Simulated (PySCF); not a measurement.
CF$_{2}$ (SMILES F[C]F), singlet, at a GFN2-xTB geometry.

Here is a job for PySCF.
```python
from pyscf import gto, scf, dft, tdscf

mol = gto.M(
    atom='''
F    -1.034387   -0.205690    0.027185
C    -0.003952    0.589579    0.034005
F     1.037022   -0.187362   -0.049854
''',
    basis='6-31g*',
    charge=0,
    spin=0,
    verbose=4,
)

mf = dft.RKS(mol)
mf.xc = 'm062x'
mf.kernel()
td = mf.TDDFT()
td.nstates = 15
td.kernel()
td.analyze()
```

Task: What does this run give for the number of basis functions, HOMO-LUMO gap?

Result: 
```
Property                     Value
-------------------------  -------
number of basis functions       42
HOMO-LUMO gap              9.24 eV
```
